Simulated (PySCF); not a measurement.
## Two-dimensional NMR puzzle

Compound of formula C$_{6}$H$_{9}$ClO$_{2}$. Correlations simulated from computed shifts and the bond graph:

HSQC (one-bond C–H):
```
  δH     δC
5.23  104.3
3.94   55.0
2.27   26.3
1.18   11.1
```

COSY cross peaks (H two or three bonds apart, from the bond graph; peaks can be absent where the dihedral angle is near 90°):
```
  δH    δH
2.27  1.18
```

HMBC (two and three bonds, from the bond graph):
```
  δH                  δC
5.23  183.0, 166.8, 26.3
3.94               183.0
2.27  183.0, 104.3, 11.1
1.18         183.0, 26.3
```

Carbons without hydrogens: δ 183.0, 166.8.

Theoretical values (PySCF 2.14): structure optimised with GFN2-xTB, GIAO PBE0/pcSseg-1 shieldings. Non-relativistic Hamiltonian, in vacuum, fast rotation and ring inversion assumed for equivalent nuclei, one computed conformer.

Chemical shifts δ = σref − σ; TMS for $^{1}$H (σ = 31.72 ppm), $^{13}$C (σ = 186.93 ppm), all at this level.

Exchangeable hydrogens are left out of these lists.

**Question.** Work out the connectivity.

**Answer.** `CC/C(=C/C(=O)Cl)OC`.

Numbering as in the mapped SMILES `[CH3:1][CH2:2]/[C:3](=[CH:4]/[C:5](=[O:6])[Cl:7])[O:8][CH3:9]`. Hydrogens are named by the atom that carries them.

- δC 183.0 is C3, an alkene carbon bearing oxygen.
- δC 166.8 is C5, a carbonyl carbon.
- δC 104.3 is C4, a β carbon of an enol-ether or enamine type C=C (δH 5.23).
- δC 55.0 is C9, a methyl carbon bonded to O (δH 3.94).
- δC 26.3 is C2, an allylic sp3 CH2 (δH 2.27).
- δC 11.1 is C1, a methyl carbon (δH 1.18).
- HMBC from δH 5.23 reaches the proton-free carbons C3, C5.
- HMBC from δH 3.94 reaches the proton-free carbon C3.
- HMBC from δH 2.27 reaches the proton-free carbon C3.
- HMBC from δH 1.18 reaches the proton-free carbon C3.
- COSY links 2.27–1.18.

The shifts were computed for this structure.

Carbons that carry Cl, above all several Cl atoms, come out too deshielded, partly because spin–orbit coupling is missing. Shifts are as computed. Against solution values, carbons near 30 ppm lie about +3 ppm off and those near 130 ppm about +5 ppm; carbons on Cl a further +6 ppm. Of 1211 compounds with measured shifts, 218 miss one by over three times the rms of a fit or turn the order of signals round; such compounds aren't used in these exercises.

The PBE0/pcSseg-1 NMR shielding run behind this (18 atoms in its input) took 2.4 min on one thread (processor not recorded).
